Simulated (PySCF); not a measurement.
One of the candidates below gave these computed data.

All candidates are C6H8N2OSi.

| technique | computed result |
| --- | --- |
| Dipole | 2.97 D [PBE0/def2-SVPD] |
| 13C NMR | chemical shifts (computed TMS as zero) by class: 157.4 (1 C), 134.6 (1 C), 108.5 (1 C), 107.7 (1 C), 81.5 (1 C), 56.3 (1 C) ppm [GIAO PBE0/pcSseg-1] |
| Rotational structure | rotational constants A, B, C: 2.207, 0.768, 0.576 GHz [PBE0-D3(BJ)/def2-SVP] |
| NMR, other nuclei | isotropic shieldings of nuclei other than C and H, by class: -45 (1 N), 97 (1 N), 256 (1 O), 413 (1 Si) ppm [GIAO PBE0/pcSseg-1] |
| UV, first state | lowest singlet excitation: 4.50 eV (276 nm, f = 0.000) [TDDFT PBE0/def2-SVPD] |
| UV, strongest line | among the 10 lowest singlet transitions: S5 at 5.93 eV (209 nm, f = 0.146) [TDDFT PBE0/def2-SVPD] |
| Polarisability | 110.4 au [PBE0/def2-SVPD] |

The electronic properties come from PySCF, for the isolated species, density fitting. Levels stand in brackets. Geometry: PBE0-D3(BJ)/def2-SVP, one conformer, isolated molecule. NMR values are class means; diastereotopic atoms form classes of their own.

Task: Which candidate is it?
A. `C#C[Si@H](OC)n1ccnc1`
B. `C#C[SiH2]n1cncc1OC`
C. `C#Cc1nccn1[SiH2]OC`
D. `N#CC1(C#N)COCC[SiH2]1`
E. `C#Cc1c(O[SiH3])cnn1C`

Result: B. It is `C#C[SiH2]n1cncc1OC`. Numbering: `[CH:1]#[C:2][SiH2:3][n:4]1[cH:5][n:6][cH:7][c:8]1[O:9][CH3:10]`. Its formula, C6H8N2OSi, gives 5 degrees of unsaturation: 1 ring and 4 π bonds in the structure found (Kekulé form). 6 carbons fall into 6 classes; from least to most shielded: aromatic carbon bearing oxygen [C8] (157.4 ppm), aromatic CH next to a ring nitrogen [C5] (134.6 ppm), terminal alkyne carbon [C1] (108.5 ppm), aromatic CH next to a ring nitrogen [C7] (107.7 ppm), alkyne carbon [C2] (81.5 ppm), methoxy carbon [C10] (56.3 ppm). The other shieldings belong to: -45 ppm, pyridine-type nitrogen [N6]; 97 ppm, pyrrole-type nitrogen [N4]; 256 ppm, aryl ether oxygen [O9]; 413 ppm, SiH2 silicon [Si3]. S1 is mainly HOMO→LUMO (weight 0.99); the largest Löwdin shares of the orbital it empties are 0.23 on an aromatic CH next to a ring nitrogen, 0.20 on the aromatic carbon bearing oxygen, 0.19 on an aromatic CH next to a ring nitrogen and 0.16 on the aryl ether oxygen, of the orbital it fills 0.29 on the terminal alkyne carbon, 0.28 on the alkyne carbon, 0.21 on the SiH2 silicon and 0.06 on the alkyne hydrogen. The optimised geometry has point group Cs and is an asymmetric top.

The others, at the same levels:
- `C#Cc1nccn1[SiH2]OC` fails: its computed 13C shifts are 137.3 (1 C), 134.0 (1 C), 126.6 (1 C), 87.6 (1 C), 79.0 (1 C), 52.5 (1 C) ppm, lowest singlet excitation is 5.10 eV (243 nm, f = 0.300) (against 4.50 eV) and static isotropic polarisability is 113.8 au (against 110.4 au).
- `N#CC1(C#N)COCC[SiH2]1` fails: it has 5 carbon classes against 6; its computed 13C shifts are 119.5 (2 C), 73.5 (1 C), 69.1 (1 C), 15.1 (1 C), 7.5 (1 C) ppm, lowest singlet excitation is 6.55 eV (189 nm, f = 0.005) (against 4.50 eV) and strongest line among the 10 lowest singlet transitions is S2 at 6.94 eV (179 nm, f = 0.030) (against S5 at 5.93 eV).
- `C#C[Si@H](OC)n1ccnc1` fails: its computed 13C shifts are 142.9 (1 C), 138.2 (1 C), 123.8 (1 C), 105.7 (1 C), 82.9 (1 C), 52.4 (1 C) ppm, lowest singlet excitation is 5.07 eV (245 nm, f = 0.010) (against 4.50 eV) and strongest line among the 10 lowest singlet transitions is S8 at 6.43 eV (193 nm, f = 0.126) (against S5 at 5.93 eV).
- `C#Cc1c(O[SiH3])cnn1C` fails: its computed 13C shifts are 154.2 (1 C), 125.6 (1 C), 116.3 (1 C), 98.9 (1 C), 74.2 (1 C), 39.5 (1 C) ppm, lowest singlet excitation is 5.09 eV (243 nm, f = 0.281) (against 4.50 eV) and static isotropic polarisability is 118.1 au (against 110.4 au).

Each candidate is one conformer, not necessarily the lowest. The conformers computed, where there is a choice (atom-mapped SMILES and torsion angles):
- `[CH:1]#[C:2][SiH2:3][n:4]1[cH:5][n:6][cH:7][c:8]1[O:9][CH3:10]`: C2–Si3–N4–C5 0°, C7–C8–O9–C10 1°
- `[CH:1]#[C:2][c:3]1[n:4][cH:5][cH:6][n:7]1[SiH2:8][O:9][CH3:10]`: C6–N7–Si8–O9 1°, N7–Si8–O9–C10 -178°
- `[CH:1]#[C:2][Si@H:3]([O:4][CH3:5])[n:6]1[cH:7][cH:8][n:9][cH:10]1`: C2–Si3–O4–C5 35°, C2–Si3–N6–C7 50°
- `[CH:1]#[C:2][c:3]1[c:4]([O:5][SiH3:6])[cH:7][n:8][n:9]1[CH3:10]`: C3–C4–O5–Si6 -177°

The conformers of `N#CC1(C#N)COCC[SiH2]1` aren't listed.

Wall-clock times with 18 atoms in the input: PBE0/pcSseg-1 NMR shielding (5 runs), 69 to 95 s each; PBE0-D3(BJ)/def2-SVP geometry optimisation, 3.8 min; TDDFT PBE0/def2-SVPD (5 runs), 3.6 to 15 min each. They ran on one thread of Arm Neoverse N1 or Intel Xeon at 2.7 GHz. Each time covers all that its run computed. The hosts were shared with other jobs.
